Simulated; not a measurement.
Ionisation ladder of tantalum, from Ta XLV to Ta LXVI. Each ion is in the ground configuration listed by NIST, and IE = E(next ion) - E(this ion). All-electron calculation, Dirac Kohn-Sham, PBE, spin-unpolarised, spherical densities, point nucleus; open shells are shared between the two j in proportion to 2j + 1. Program: a radial shooting solver on a logarithmic mesh with Libxc functionals.

\begin{tabular}{lrrrrrrr}
species & configuration & E (hartree) & IE, Delta-SCF (eV) & <r> HOMO (bohr) & IE, NIST (eV) & kind & error (eV) \\ \hline
Ta XLV & [Ar] 3d10 4s1 & -14311.1890 & 2325.2 & 0.398 & 2315 & semi-emp. & +10.5 \\
Ta XLVI & [Ar] 3d10 & -14225.7387 & 3921.4 & 0.181 & 3899 & exp. & +22.7 \\
Ta XLVII & [Ar] 3d9 & -14081.6289 & 4048.6 & 0.180 & 4014 & theory & +34.6 \\
Ta XLVIII & [Ar] 3d8 & -13932.8456 & 4177.3 & 0.178 & 4143 & theory & +34.3 \\
Ta XLIX & [Ar] 3d7 & -13779.3344 & 4307.4 & 0.177 & 4278 & theory & +29.4 \\
Ta L & [Ar] 3d6 & -13621.0415 & 4438.9 & 0.176 & 4410 & theory & +28.9 \\
Ta LI & [Ar] 3d5 & -13457.9139 & 4571.9 & 0.174 & 4537 & theory & +34.9 \\
Ta LII & [Ar] 3d4 & -13289.8993 & 4706.3 & 0.173 & 4745 & theory & -38.7 \\
Ta LIII & [Ar] 3d3 & -13116.9468 & 4842.0 & 0.172 & 4877 & theory & -35.0 \\
Ta LIV & [Ar] 3d2 & -12939.0065 & 4979.0 & 0.170 & 5024 & theory & -45.0 \\
Ta LV & [Ar] 3d1 & -12756.0301 & 5117.3 & 0.169 & 5159 & theory & -41.7 \\
Ta LVI & [Ar] & -12567.9710 & 5658.1 & 0.191 & 5537 & theory & +121.1 \\
Ta LVII & [Ne] 3s2 3p5 & -12360.0405 & 5782.2 & 0.190 & 5655 & theory & +127.2 \\
Ta LVIII & [Ne] 3s2 3p4 & -12147.5485 & 5906.8 & 0.189 & 5785 & theory & +121.8 \\
Ta LIX & [Ne] 3s2 3p3 & -11930.4779 & 6031.7 & 0.188 & 5907 & theory & +124.7 \\
Ta LX & [Ne] 3s2 3p2 & -11708.8161 & 6156.8 & 0.187 & 6364 & theory & -207.2 \\
Ta LXI & [Ne] 3s2 3p1 & -11482.5581 & 6281.7 & 0.186 & 6502 & theory & -220.3 \\
Ta LXII & [Ne] 3s2 & -11251.7086 & 6795.7 & 0.186 & 6769 & theory & +26.7 \\
Ta LXIII & [Ne] 3s1 & -11001.9720 & 6916.3 & 0.185 & 6900 & theory & +16.3 \\
Ta LXIV & [Ne] & -10747.8033 & 15613.3 & 0.0712 & 15137 & theory & +476.3 \\
Ta LXV & [He] 2s2 2p5 & -10174.0248 & 15955.7 & 0.0707 & 15461 & theory & +494.7 \\
Ta LXVI & [He] 2s2 2p4 & -9587.6647 & 16299.9 & 0.0703 & 15820 & theory & +479.9 \\
\end{tabular}

Reference values: NIST Atomic Spectra Database (exp. = measured, semi-emp. = semi-empirical, theory = theoretical value adopted there). Errors are taken from the NIST values before rounding. The ionisation energy per charge of the ion left behind rises most, in proportion, at Ta LXIV ([Ne]), from 109.78 to 243.96 eV. Spin polarisation and multiplet splitting are left out, so open shells lie too high by an amount that depends on their filling. Sharing an open shell by 2j + 1 raises it above the true ground level by a part of the spin-orbit splitting, which enters the differences from NIST.

Beside tabulated values, note that spin-unpolarised runs miss the spin-polarisation part of the exchange energy of open shells.

Cost: 23 timed runs behind this needed 0.03 to 0.08 s of wall time each (median 0.06 s), on one thread (processor not recorded).
